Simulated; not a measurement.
Reactions of CH4F2OSi (`OC(F)(F)[SiH3]`).

Isolated molecules relaxed with PBE0-D4/def2-TZVP; ΔE leaves out vibrations. CBS: MP2 limit from def2 TZ/QZ plus the TZ coupled-cluster correction, frozen cores. This one scheme is used for every species. DFT in def2-TZVPP. For Ga, Ge, Se outer-core shells are correlated without core-valence functions, which leaves a few kJ/mol of doubt a bond. Scalar relativity is left out up to krypton. One conformer a species, not always the lowest.

```csv
reaction,CCSD(T)/CBS(def2) (kcal/mol)
`OC(F)(F)[SiH3]` → `OC[SiH](F)F`,-87.9
`OC(F)(F)[SiH3]` → `C[Si](O)(F)F`,-148.0
`OC(F)(F)[SiH3]` + H₂Se → `OC(F)([SiH3])[SeH]` + H–F,4.0
`OC(F)(F)[SiH3]` → `OC(F)F` + `[SiH2]`,48.5
`OC(F)(F)[SiH3]` + `C[O][Ga]([OH])[SH]` → `C[O][Ga]([SH])[O][SiH3]` + `OC(F)F`,-31.6
`OC(F)(F)[SiH3]` + `[OH][Ge][OH]` → `[OH][Ge][O][SiH3]` + `OC(F)F`,?
`OC(F)(F)[SiH3]` + NH₃ → `NC(F)(F)[SiH3]` + H₂O,3.3
`OC(F)(F)[SiH3]` + `N=C(O)[SiH3]` → `N=C([SiH3])O[SiH3]` + `OC(F)F`,?
`OC(F)(F)[SiH3]` + `N[SiH3]` → `OC(F)(F)N[SiH3]` + SiH₄,-2.5
`OC(F)(F)[SiH3]` + `OP[SiH3]` → `OP([SiH3])[SiH3]` + `OC(F)F`,?
```

Question: Fill in the missing values. (Best estimate.)

Answer: The calculation gave: `OC(F)(F)[SiH3]` + `[OH][Ge][OH]` → `[OH][Ge][O][SiH3]` + `OC(F)F`: -33.4 kcal/mol; `OC(F)(F)[SiH3]` + `N=C(O)[SiH3]` → `N=C([SiH3])O[SiH3]` + `OC(F)F`: -27.7 kcal/mol; `OC(F)(F)[SiH3]` + `OP[SiH3]` → `OP([SiH3])[SiH3]` + `OC(F)F`: -12.3 kcal/mol.

Largest T1 diagnostic: 0.015, for `[OH][Ge][OH]`.

Wall-clock times of runs on species here (2 to 13 atoms): PBE0-D4/def2-TZVPP single point (22 runs), 0.15 to 6 s each on 2 to 4 threads, plus one NVIDIA H100 GPU for one of the runs; PBE0-D4/def2-TZVP vibrational analysis (15 runs), 0.8 s to 2.7 min each on 2 to 4 threads. They ran on various AMD EPYC, Arm Neoverse and Intel Xeon processors (where recorded). Some hosts and some GPUs were shared, so the times are rough. The program was a development build.
